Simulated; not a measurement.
Reactions of C₄H₁₀Si, SMILES `CC[Si]CC`.

Calculated with an electronic-structure code (gas phase, PBE0-D4/def2-TZVP geometries, no zero-point term in ΔE). CCSD(T)/CBS is the MP2 limit (def2-TZVPP, def2-QZVPP) plus CCSD(T) − MP2 in def2-TZVPP, frozen cores. This one scheme is used for every species, atoms too. Functionals use def2-TZVPP. Open shells (•) are unrestricted, without spin–orbit coupling. Spin–orbit coupling would lower the free atoms: a little for C, Si. Each species was taken in one conformer, which may not be the lowest.

| reaction | CCSD(T)/CBS(def2) (kcal/mol) |
| --- | --- |
| `CC[Si]CC` → `C1CC[SiH2]C1` | ? |
| `CC[Si]CC` + `CCCCC` → `CC[SiH]` + `CCC(CC)CC` | ? |
| `CC[Si]CC` + `N=C(O)CO` → `COCC(=N)O` + `CC[Si]C` | 5.1 |
| `CC[Si]CC` → 4 C• + 10 H• + Si• | ? |
| `CC[Si]CC` + `OO` → `CC[Si]O` + `CCO` | -98.8 |
| `CC[Si]CC` + `CCO[SiH3]` → `CC[Si]O[SiH3]` + `CCCC` | -49.2 |
| `CC[Si]CC` + `O[SiH3]` → `CC[Si]O[SiH3]` + `CC` | -39.0 |
| `CC[Si]CC` → `CC[Si]C` + `[CH2]` (triplet) | 100.9 |
| `CC[Si]CC` → `CC[SiH]` + `C=C` | 32.9 |
| `CC[Si]CC` → `C=CCC[SiH3]` | -16.3 |

Problem. Fill in the missing values. (Best estimate.)

Solution. The program gave: `CC[Si]CC` → `C1CC[SiH2]C1`: -39.8 kcal/mol; `CC[Si]CC` + `CCCCC` → `CC[SiH]` + `CCC(CC)CC`: +7.2 kcal/mol; `CC[Si]CC` → 4 C• + 10 H• + Si•: +1346.2 kcal/mol.

Largest T1 diagnostic: 0.013, for `CC[Si]O`.

Wall-clock times of runs on species here (3 to 23 atoms): PBE0-D4/def2-TZVPP single point (19 runs), 0.45 to 10 s each on 2 to 4 threads, plus one NVIDIA H100 GPU for 2 of the runs; PBE0-D4/def2-TZVP vibrational analysis (14 runs), 1.9 s to 4.3 min each on 2 to 4 threads. They ran on various AMD EPYC, Arm Neoverse and Intel Xeon processors (where recorded). Some hosts and some GPUs were shared with other jobs. The program was a development build.
